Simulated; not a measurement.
PBE exchange is replaced step by step with exact exchange (0 % is PBE, 25 % PBE0; no dispersion term), basis def2-TZVP. System: Be₂I₂⁺. The state is a doublet with charge 1. Geometry: r2SCAN-D4/def2-TZVP, each spin state at its own.

Geometry of the doublet:

```
atom   x (Å)   y (Å)   z (Å)
 Be1   0.089  -0.009   2.444
 Be2  -0.040   0.008  -0.917
  I3  -1.298   0.959   0.750
  I4   1.249  -0.958  -2.277
```

In the def2 sets I takes a core potential; there is no spin–orbit coupling. The structure comes from a short search, and lower isomers may exist.

HOMO and LUMO are taken over both spins.

```csv
exact exchange (%),HOMO (eV),LUMO (eV),gap (eV),⟨S²⟩,quartet − doublet (kJ/mol)
0,-10.34,-8.29,2.04,0.751,259.6
5,-10.54,-8.14,2.40,0.751,262.8
10,-10.75,-7.99,2.76,0.751,265.8
15,-10.96,-7.84,3.12,0.751,268.8
25,-11.38,-7.53,3.84,0.751,274.6
35,-11.79,-7.23,4.56,0.751,279.9
50,-12.42,-6.78,5.64,0.752,287.1
```

Time and hardware: 14 timed runs behind this (inputs of 4 atoms) took 2.9 to 11 s of wall time each (median 4.6 s), on 4 threads of Arm Neoverse N1. The hosts were shared, so the times are rough. The program was a development build.
